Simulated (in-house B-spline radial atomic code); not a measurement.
**Pa5+: [Xe] 4f14 5d10 (5f5/2)1 6s2 (6p1/2)1 (6p3/2)4 (an excited or competing configuration)**

Method: Dirac-Hartree-Fock, average of the jj configuration, Fermi nucleus of rms radius 5.69952 fm. Calculated with a B-spline radial code for spherical atoms.

Effective charges: Z_r = [3n² - l(l+1)]/(2<r>) from the radius, Z_e = n√(-2ε) from the energy, and Slater's rules. Values are occupation-weighted means over j. An effective charge above Z reflects the relativistic contraction of the inner shells.

```tsv
shell	electrons	ε (eV)	<r> (bohr)	Z_r	Z_e	Slater
1s	2	-113460	0.01388	108.08	91.32	90.70
2s	2	-21333	0.05748	104.39	79.19	86.85
2p	6	-18118	0.05337	93.68	72.98	86.85
3s	2	-5487.6	0.1495	90.33	60.25	79.75
3p	6	-4565.5	0.1527	81.88	54.95	79.75
3d	10	-3612.3	0.1404	74.81	48.88	69.85
4s	2	-1472.5	0.3255	73.74	41.61	63.25
4p	6	-1162.1	0.3475	66.19	36.97	63.25
4d	10	-802.45	0.3631	57.83	30.72	51.85
4f	14	-435.9	0.3619	49.73	22.64	40.45
5s	2	-379.28	0.6861	54.65	26.40	33.35
5p	6	-279.73	0.7646	47.74	22.67	33.35
5d	10	-158.63	0.9021	38.24	17.07	19.85
6s	2	-103.59	1.484	36.39	16.56	12.75
6p	5	-74.227	1.748	30.33	14.01	12.75
5f	1	-58.272	1.307	24.10	10.35	13.00
```

The least bound orbital is 5f5/2 at -58.27 eV, while the most diffuse is 6p3/2 (<r> = 1.783 bohr against 1.307 bohr): energy order and size order differ.

For the 1s electron the small component carries 12.4 % of the norm, the zero-frequency Breit interaction raises the level by 491.7 eV, self-energy by 334.9 eV, and vacuum polarisation lowers it by 82.2 eV.

The density falls to 0.001 bohr⁻³ at 3.361 bohr; Σ<r²> = 43.331 bohr² gives, by the non-relativistic formula and without the paramagnetism of open shells, a Langevin diamagnetic susceptibility of -34.32×10⁻⁶ cm³/mol.

Run time: the run behind this needed 1.2 s of wall time on one thread (processor not recorded).
